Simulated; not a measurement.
Cost and result for the atomization energy of C$_{2}$H$_{5}$BBrF (10 atoms, 10 bonds).

Cartesian coordinates in Å:
```
B -1.223 0.351 -0.725
C -0.106 -0.454 -0.014
C 1.261 0.017 0.328
F -0.167 -1.785 -0.014
Br -1.482 0.255 1.474
H -0.996 1.494 -0.983
H -2.118 -0.255 -1.226
H 1.274 1.097 0.460
H 1.650 -0.479 1.218
H 1.907 -0.241 -0.519
```

Total charge 0; spin multiplicity 1. Correlated methods include outer-core shells of Br, which these sets cover unevenly. Scalar relativity is left out up to krypton. The bonds changed during the relaxation, so this is another structure than the one it started from. The geometry is a stationary point of PBE0-D4/def2-TZVP. Program: an electronic-structure code. All runs use 4 threads of an Intel Xeon Platinum 8488C on a shared host. Times are those of one run each, without the atoms' runs, and a repeat can differ threefold. Electronic energies, without spin–orbit coupling; frozen cores. CCSD(T)/CBS adds CCSD(T) − MP2 in def2-TZVPP to the MP2 limit, and its time is that of the two runs behind it. T1 = 0.012. With those shells the extrapolation isn't a true limit. B3LYP takes the VWN-RPA correlation (the form of Gaussian; ORCA's B3LYP/G).

CCSD(T)/CBS is a level of theory with its own doubt, some kJ/mol a heavy atom from the limit and from the frozen cores, so smaller differences don't rank the functionals.

```tsv
level	functions	wall time	atomization (kcal/mol)	difference from CCSD(T)/CBS	per bond
PBE-D4/def2-TZVPP (with forces)	242	1.8 s	892.9	27.7	2.8
PBE0-D4/def2-TZVPP	242	2.2 s	875.4	10.2	1.0
r2SCAN-D4/def2-TZVPP (with forces)	242	2.9 s	876.3	11.1	1.1
B3LYP-D4/def2-TZVPP (with forces)	242	3.3 s	867.1	1.9	0.2
B2PLYP/def2-TZVPP	242	4.1 s	858.1	-7.1	-0.7
ωB97X-V/def2-TZVPP	242	5.5 s	867.0	1.8	0.2
ωB97M-V/def2-TZVPP (with forces)	242	7.5 s	869.2	4.0	0.4
MP2/def2-QZVPP	467	18 s	875.1	9.9	1.0
CCSD(T)/def2-TZVPP	242	120 s	844.5	-20.7	-2.1
CCSD(T)/CBS(def2)	–	2.2 min	865.2	0.0	0.0
```

From PBE to PBE0 (25 % exact exchange), in def2-TZVPP and without D4, the atomization energy moves by −16.7 kcal/mol: exact exchange takes away binding that semilocal exchange gives to molecules. The D4 term adds +8.1 kcal/mol with B3LYP and +4.2 kcal/mol with PBE0; it sums over pairs of atoms, weighted by their polarisabilities, and B3LYP, whose exchange is more repulsive, gets the larger term. In def2-TZVPP, CCSD(T) changes the Hartree–Fock value by +205.8 kcal/mol (the triples alone add +14.6 kcal/mol) and MP2 changes it by +224.4 kcal/mol; breaking electron pairs costs correlation energy, which Hartree–Fock lacks.
